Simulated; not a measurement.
Q: Species: Pu IV. Configuration: [Rn] 5f2 7p3 (not the ground configuration). Method: scalar-relativistic Kohn-Sham, PBE, spin-unpolarised, spherical densities, finite nucleus; Fermi nuclear charge, rms radius 5.8948 fm; computed with a radial shooting solver on a logarithmic mesh with Libxc functionals. Some entries of the table are withheld. Estimate them.

| orbital | occ. | eigenvalue (eV) | <1/r> (bohr^-1) | <r^2> (bohr^2) |
|---|---|---|---|---|
| 1s | 2 | -122229.1 | 127.4 | 0.0002464 |
| 2s | 2 | -23090.23 | 30.06 | 0.003670 |
| 2p | 6 | -19061.25 | 24.83 | 0.003317 |
| 3s | 2 | -5912.808 | 11.06 | 0.02350 |
| 3p | 6 | (1) | 9.597 | 0.02540 |
| 3d | 10 | -3861.890 | 8.882 | 0.02119 |
| 4s | 2 | -1566.388 | 4.837 | 0.1079 |
| 4p | 6 | -1202.745 | (2) | 0.1266 |
| 4d | 10 | -846.6498 | 3.825 | 0.1377 |
| 4f | 14 | -473.4341 | 3.485 | 0.1352 |
| 5s | 2 | -392.6016 | 2.202 | 0.4546 |
| 5p | 6 | -278.3200 | 1.900 | 0.5765 |
| 5d | 10 | -160.0079 | 1.595 | 0.7814 |
| 6s | 2 | -95.3302 | 0.9893 | 2.000 |
| 6p | 6 | -64.4850 | 0.8192 | 2.812 |
| 5f | 2 | -50.5778 | 1.133 | 1.532 |
| 7p | 3 | -22.1839 | 0.3688 | 12.98 |

A: 
(1) 3p eigenvalue (eV): -4799.569
(2) 4p <1/r> (bohr^-1): 4.234

Run time: the run behind this took 0.23 s of wall time on one thread (processor not recorded).
